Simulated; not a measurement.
Problem. The mean radii <r> (bohr) of the occupied orbitals of an atom or ion are listed with their occupations. Calculated with a radial shooting solver on a logarithmic mesh with Libxc functionals: scalar-relativistic Kohn-Sham, PBE, spin-polarised, spherical densities, finite nucleus; Fermi nuclear charge, rms radius of each element as measured or else 0.836 A^(1/3) + 0.57 fm.

| orbital | occ. | <r> |
|---|---|---|
| 1s up | 1 | 0.01388 |
| 1s down | 1 | 0.01388 |
| 2s up | 1 | 0.05827 |
| 2s down | 1 | 0.05827 |
| 2p up | 3 | 0.05412 |
| 2p down | 3 | 0.05412 |
| 3s up | 1 | 0.1503 |
| 3s down | 1 | 0.1503 |
| 3p up | 3 | 0.1542 |
| 3p down | 3 | 0.1542 |
| 3d up | 5 | 0.1402 |
| 3d down | 5 | 0.1402 |
| 4s up | 1 | 0.3256 |
| 4s down | 1 | 0.3256 |
| 4p up | 3 | 0.3499 |
| 4p down | 3 | 0.3499 |
| 4d up | 5 | 0.3630 |
| 4d down | 5 | 0.3629 |
| 4f up | 7 | 0.3596 |
| 4f down | 7 | 0.3592 |
| 5s up | 1 | 0.6696 |
| 5s down | 1 | 0.6682 |
| 5p up | 3 | 0.7420 |
| 5p down | 3 | 0.7411 |
| 5d up | 5 | 0.8362 |
| 5d down | 2 | 0.8368 |

Name the element and its charge. Open shells, if any, are filled with parallel spins first.

Solution. Z = 91, protactinium, charge +16: Pa16+ in [Xe] 4f14 5d7. The 1s radius gives Z: for a bare nucleus <r> = (2 gamma + 1)/(2Z) with gamma = sqrt(1 - (Z/c)^2), 0.01371 bohr for Z = 91, and screening makes it slightly larger (0.01388 here). The occupations add up to 75, and the charge is Z minus that.

The calculation behind this took 0.28 s (wall time) on one thread (processor not recorded).
